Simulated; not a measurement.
Computed with an electronic-structure code on PBE0-D4/def2-TZVP structures; ΔE is electronic, products minus reactants. CBS: MP2 limit from def2 TZ/QZ plus the TZ coupled-cluster correction, frozen cores. Each species was taken in one conformer, which may not be the lowest.

Consider the isomerisation: `OC1[SiH2][Si]1(F)F` → `FC1(F)O[SiH2][SiH2]1`.

| species | CCSD(T)/def2-TZVPP energy (Eh) |
| --- | --- |
| `OC1[SiH2][Si]1(F)F` | -893.23048 |
| `FC1(F)O[SiH2][SiH2]1` | -893.16942 |

(1) Work out ΔE.

Largest T1 diagnostic among the species: 0.014.

## Answers

(1) ΔE = (-893.16942) − (-893.23048) = 0.06106 Eh = +38.3 kcal/mol. CCSD(T)/CBS gives +40.7 kcal/mol.

In def2-TZVPP, CCSD(T) changes the Hartree–Fock value by +4.3 kcal/mol (the triples alone add −0.1 kcal/mol) and MP2 changes it by +7.9 kcal/mol.

Wall times of runs on species here: CCSD(T)/def2-TZVPP single point (2 runs), 3.9 to 5 min each. They ran on 4 threads of Arm Neoverse V1 or Arm Neoverse V2. Shared hosts; development build.
